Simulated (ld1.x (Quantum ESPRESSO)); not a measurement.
**cobalt (Co): excitation energies, all-electron against ultrasoft**

```json
{
 "Element": "cobalt (Co)",
 "Generator": "ld1.x (Quantum ESPRESSO) 7.5",
 "Type": "ultrasoft",
 "Functional": "PBE",
 "Relativity": "scalar-relativistic",
 "Frozen core": "[Ne]",
 "Valence charge": "17",
 "Reference configuration": "3s2 3p6 3d7 4s2 4p0",
 "Partial waves": "3s (bound): rcut 1.05, rcutus 1.20 bohr; 4s (bound): rcut 1.05, rcutus 1.20 bohr; 3p (bound): rcut 1.15, rcutus 1.40 bohr; 4p (bound, empty): rcut 1.15, rcutus 1.40 bohr; 3d (bound): rcut 0.75, rcutus 0.95 bohr; 3d channel at 0.75 Ry: rcut 0.75, rcutus 0.95 bohr",
 "Local potential": "all-electron potential smoothed inside 0.80 bohr (lloc = -1)",
 "Core correction": "a·sin(br)/r model core, default radius (core density twice the valence density)",
 "Augmentation charge": "built from norm-conserving waves at rcut, not smoothed further"
}
```

Energies are relative to the spin-unpolarised reference configuration 3s2 3p6 3d7 4s2 4p0; without spin polarisation the order of configurations can differ from experiment.

Its overlap operator is not positive definite in a basis up to 400 Ry (lowest eigenvalue p -0.75), so the file is unfit for use: the generalised eigenproblem breaks down once the basis is large enough, and its test numbers describe a broken file.

```json
{"valence configuration": "3s2 3p6 3d7 4s1 4p0", "charge": "+1", "ΔE all-electron (eV)": "9.030", "error AE − PS (meV)": "+1094"}
{"valence configuration": "3s2 3p6 3d7 4s0 4p0", "charge": "+2", "ΔE all-electron (eV)": "25.816", "error AE − PS (meV)": "+3065"}
{"valence configuration": "3s2 3p6 3d6 4s0 4p0", "charge": "+3", "ΔE all-electron (eV)": "61.686", "error AE − PS (meV)": "+3027"}
{"valence configuration": "3s2 3p6 3d7 4s1 4p1", "charge": "0", "ΔE all-electron (eV)": "4.351", "error AE − PS (meV)": "+869"}
{"valence configuration": "3s1 3p6 3d7 4s2 4p0", "charge": "+1", "ΔE all-electron (eV)": "110.503", "error AE − PS (meV)": "-1905"}
{"valence configuration": "3s2 3p6 3d6 4s2 4p0", "charge": "+1", "ΔE all-electron (eV)": "15.182", "error AE − PS (meV)": "-1686"}
{"valence configuration": "3s2 3p6 3d8 4s0 4p0", "charge": "+1", "ΔE all-electron (eV)": "6.471", "error AE − PS (meV)": "+3037"}
```

Levels in the configuration 3s1 3p6 3d7 4s2 4p0:

| level | all-electron (eV) | pseudo (eV) |
| --- | --- | --- |
| 3s | -119.276 | -121.440 |
| 3p | -82.291 | -84.289 |
| 3d | -23.809 | -25.785 |
| 4s | -14.636 | -13.160 |

These tests converged, but a pseudo level misses the all-electron one widely, so the file describes the atom poorly there or has found another state: 3s2 3p6 3d7 4s0 4p0: empty 4s by 2.5 eV; 3s2 3p6 3d6 4s0 4p0: empty 4p by 4.9 eV (a node warning on the way); 3s1 3p6 3d7 4s2 4p0: empty 4p by 2.6 eV.

A Bessel basis up to 400 Ry misses an occupied level by 2.57 Ry, so cutoffs and ghosts were not judged.  The potential misses its own reference levels by up to 1.6 eV, so it is not fit for use.

Cost: the run behind this took 2.1 s of wall time on one thread (processor not recorded).
